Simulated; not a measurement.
A geometry optimisation was started from the structure below. Al(Et)2, multiplicity 2.

```xyz
15

Al     0.6000     0.7868     0.2204
C      1.6247    -0.7758     1.1209
C      1.2470    -2.1786     0.5887
H      1.4355    -0.7882     2.2567
H      2.6610    -0.5907     0.9880
H      1.3758    -2.2219    -0.5080
H      0.2665    -2.4238     0.8146
H      1.8700    -2.9452     1.0308
C     -1.2456     0.7861    -0.4996
C     -1.5410     2.2130    -1.0906
H     -2.0105     0.5247     0.1587
H     -1.3557     0.0386    -1.3542
H     -0.8513     2.4418    -1.8566
H     -1.5106     2.9153    -0.2936
H     -2.5658     2.2180    -1.5762
```
Charge 0, spin multiplicity 2.

What does the optimisation end at, by PBE0/def2-TZVP, unrestricted?

After 18 energy evaluations the energy has fallen by 10.7 kcal/mol and the intended bonds are there, in a shape that is bent, 118°. The end point (C1): minimum.

Final distances Al1–C2 1.986 Å, Al1–C9 1.983 Å; angles at Al1 118°.

No other multiplicity that converged ends lower. At the end point <S²> = 0.75. Bonds are judged by distance (1.2 times the sum of covalent radii, 1.32 for bridging hydrogen, 1.5 where pieces are held stiffly; atoms across a flat four-ring of two O, N, S or halogen bridges, and doubly bridged s-block atoms, are not joined).
